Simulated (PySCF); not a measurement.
Isomers of C8H8O.

All values: PBE0/def2-SVPD (PySCF) at GFN2-xTB geometries, gas phase, one conformer each. Core orbitals are frozen in the response; Δα² is half the sum of the squared differences of the principal polarisabilities.

(1) Rank by mean static polarisability, highest first.
A. `[CH3:1][c:2]1[cH:3][cH:4][cH:5][c:6]([CH:7]=[O:8])[cH:9]1` with C5–C6–C7–O8 0°
B. `Cc1ccccc(=O)c1`
C. 2,3-dihydrobenzofuran (`c1ccc2c(c1)CCO2`)
D. `[CH3:1][O:2][c:3]1[cH:4][cH:5][c:6]2[c:7]([cH:8]1)[CH2:9]2` with C1–O2–C3–C4 0°
E. `[CH:1]#[C:2][C:3]#[C:4][C@H:5]([CH3:6])[C:7]([CH3:8])=[O:9]` with C4–C5–C7–C8 -56°
F. `[CH3:1][C:2]#[C:3][c:4]1[c:5]([CH2:6][CH3:7])[c:8]1=[O:9]` with C4–C5–C6–C7 -175°

(2) Rank by HOMO–LUMO gap, lowest first.
A. `[CH:1]#[C:2][C:3]#[C:4][C@H:5]([CH3:6])[C:7]([CH3:8])=[O:9]` with C4–C5–C7–C8 -56°
B. `[CH3:1][c:2]1[cH:3][cH:4][cH:5][c:6]([CH:7]=[O:8])[cH:9]1` with C5–C6–C7–O8 0°
C. `[CH:1]#[C:2][CH:3]([C:4]#[CH:5])[C@@H:6]1[CH2:7][CH2:8][O:9]1` with C2–C3–C6–C7 43°
D. `[CH3:1][O:2][c:3]1[cH:4][cH:5][c:6]2[c:7]([cH:8]1)[CH2:9]2` with C1–O2–C3–C4 0°
E. `[CH:1]#[C:2]/[CH:3]=[C:4](/[C:5]#[CH:6])[O:7][CH2:8][CH3:9]` with C3–C4–O7–C8 6°, C4–O7–C8–C9 79°
F. `[CH3:1][C:2]#[C:3][c:4]1[c:5]([CH2:6][CH3:7])[c:8]1=[O:9]` with C4–C5–C6–C7 -175°

Results:

(1) F (15.51 Å³), E (15.28 Å³), B (14.82 Å³), A (14.32 Å³), D (14.09 Å³), C (13.52 Å³).

(2) F (4.93 eV), E (5.09 eV), B (5.54 eV), D (5.89 eV), A (6.06 eV), C (7.81 eV).

All values together:

```tsv
SMILES	μ (D)	HOMO (eV)	LUMO (eV)	α (Å³)	Δα (Å³)
c1ccc2c(c1)CCO2	1.64	-6.19	-0.25	13.52	7.90
COc1ccc2c(c1)C2	1.17	-6.24	-0.35	14.09	9.24
C#C/C=C(/C#C)OCC	0.83	-6.44	-1.36	15.52	12.31
C#CC(C#C)[C@@H]1CCO1	1.63	-7.37	0.44	13.19	4.39
C=CC1=C[C@@H]2C=C[C@H]1O2	1.81	-6.23	-1.30	13.57	8.01
C#CC(=C=C)CC(C)=O	2.40	-6.95	-1.14	14.93	8.46
CC#Cc1c(CC)c1=O	5.34	-6.53	-1.60	15.51	13.18
Cc1cccc(C=O)c1	3.98	-7.46	-1.91	14.32	9.60
C#CC#C[C@H](C)C(C)=O	2.26	-7.17	-1.11	15.28	12.45
CC(=O)c1ccccc1	3.22	-7.39	-1.73	13.98	8.95
Cc1ccccc(=O)c1	5.00	-6.90	-2.32	14.82	9.83
```

Conformers: `[CH3:1][O:2][c:3]1[cH:4][cH:5][c:6]2[c:7]([cH:8]1)[CH2:9]2` with C1–O2–C3–C4 0°; `[CH:1]#[C:2]/[CH:3]=[C:4](/[C:5]#[CH:6])[O:7][CH2:8][CH3:9]` with C3–C4–O7–C8 6°, C4–O7–C8–C9 79°; `[CH:1]#[C:2][CH:3]([C:4]#[CH:5])[C@@H:6]1[CH2:7][CH2:8][O:9]1` with C2–C3–C6–C7 43°; `[CH2:1]=[CH:2][C:3]1=[CH:4][C@@H:5]2[CH:6]=[CH:7][C@H:8]1[O:9]2` with C1–C2–C3–C4 173°; `[CH:1]#[C:2][C:3](=[C:4]=[CH2:5])[CH2:6][C:7]([CH3:8])=[O:9]` with C2–C3–C6–C7 87°, C3–C6–C7–C8 -84°; `[CH3:1][C:2]#[C:3][c:4]1[c:5]([CH2:6][CH3:7])[c:8]1=[O:9]` with C4–C5–C6–C7 -175°; `[CH3:1][c:2]1[cH:3][cH:4][cH:5][c:6]([CH:7]=[O:8])[cH:9]1` with C5–C6–C7–O8 0°; `[CH:1]#[C:2][C:3]#[C:4][C@H:5]([CH3:6])[C:7]([CH3:8])=[O:9]` with C4–C5–C7–C8 -56°; `[CH3:1][C:2](=[O:3])[c:4]1[cH:5][cH:6][cH:7][cH:8][cH:9]1` with C1–C2–C4–C5 0°.

Timing: 11 timed runs behind this (TDDFT PBE0/def2-SVPD; inputs of 17 atoms) took 26 s to 3.8 min of wall time each (median 53 s), on one thread of various AMD EPYC, Arm Neoverse and Intel Xeon processors (where recorded). Some hosts were shared, so the times are rough.
